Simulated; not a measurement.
# Group exchange: SiN2H6 + SiH3(SH) → Si2N2H8 + H2S

Species: SiN2H6 `NN[SiH3]`, singlet; SiH3(SH) (sulfanylsilane), singlet; Si2N2H8 `NN([SiH3])[SiH3]`, singlet; H2S (hydrogen sulfide) `S`, singlet. The partners trade H for SiH3: N–H and S–SiH3 bonds give way to N–SiH3 and S–H.

Shapes, held fixed at every level: PBE0-D4/def2-TZVP. Flexible molecules stand in one conformer, not always the lowest. Programs: an electronic-structure code. The zero-point and thermal change to 298 K, harmonic and unscaled (PBE0-D4/def2-TZVP), is -7.5 kJ/mol.

```json
{"level": "HF/def2-SVP", "kind": "Hartree–Fock", "ΔH(298 K) (kJ/mol)": "-7.8", "less CCSD(T)/CBS estimate": "+0.9", "core time (sum over the molecules)": "–"}
{"level": "r2SCAN-D4/def2-TZVPP", "kind": "meta-GGA", "ΔH(298 K) (kJ/mol)": "-2.6", "less CCSD(T)/CBS estimate": "+6.1", "core time (sum over the molecules)": "22 s"}
{"level": "B3LYP-D4/def2-TZVPP", "kind": "global hybrid", "ΔH(298 K) (kJ/mol)": "-8.5", "less CCSD(T)/CBS estimate": "+0.2", "core time (sum over the molecules)": "21 s"}
{"level": "BHLYP-D4/def2-TZVPP", "kind": "global hybrid", "ΔH(298 K) (kJ/mol)": "-9.7", "less CCSD(T)/CBS estimate": "-1.0", "core time (sum over the molecules)": "2.7 min"}
{"level": "r2SCAN0-D4/def2-TZVPP", "kind": "global hybrid", "ΔH(298 K) (kJ/mol)": "-2.0", "less CCSD(T)/CBS estimate": "+6.7", "core time (sum over the molecules)": "23 s"}
{"level": "B2PLYP/def2-TZVPP", "kind": "double hybrid", "ΔH(298 K) (kJ/mol)": "-6.0", "less CCSD(T)/CBS estimate": "+2.7", "core time (sum over the molecules)": "45 s"}
{"level": "CCSD(T)/def2-SVP", "kind": "coupled cluster or CI", "ΔH(298 K) (kJ/mol)": "-18.6", "less CCSD(T)/CBS estimate": "-9.9", "core time (sum over the molecules)": "13 s"}
{"level": "CCSD(T)/CBS estimate", "kind": "coupled cluster or CI", "ΔH(298 K) (kJ/mol)": "-8.7", "less CCSD(T)/CBS estimate": "0.0", "core time (sum over the molecules)": "6.5 min"}
```

The highest level, CCSD(T)/CBS estimate, gives ΔH(298 K) = -8.7 kJ/mol; the levels span -18.6 to -2.0. The column of differences is taken from that level and isn't an error. No measured value is set beside it here. The CBS estimate extrapolates MP2 from def2-TZVPP and def2-QZVPP and adds CCSD(T) − MP2 in the triple-zeta set, cores frozen. Core time is wall time times threads, on shared x86 and Arm servers, and rough.

Run times: 28 of the runs behind this (inputs of 3 to 12 atoms) took 0.15 to 92 s of wall time each (median 2.5 s), on 2 to 4 threads of Intel Xeon Platinum 8581C (where recorded). Among them: CCSD(T)/def2-SVP single point (4 runs), 0.15 to 2.5 s each; BHLYP-D4/def2-TZVPP single point (4 runs), 1.4 to 75 s each; B3LYP-D4/def2-TZVPP single point (4 runs), 0.25 to 3.1 s each; r2SCAN0-D4/def2-TZVPP single point (4 runs), 0.55 to 3.2 s each; r2SCAN-D4/def2-TZVPP single point (4 runs), 0.45 to 2.9 s each; PBE0-D4/def2-TZVP vibrational analysis (4 runs), 2.9 to 92 s each. The times give a sense of scale, and aren't a controlled comparison. Some hosts were shared, so the times are rough. The program was a development build.
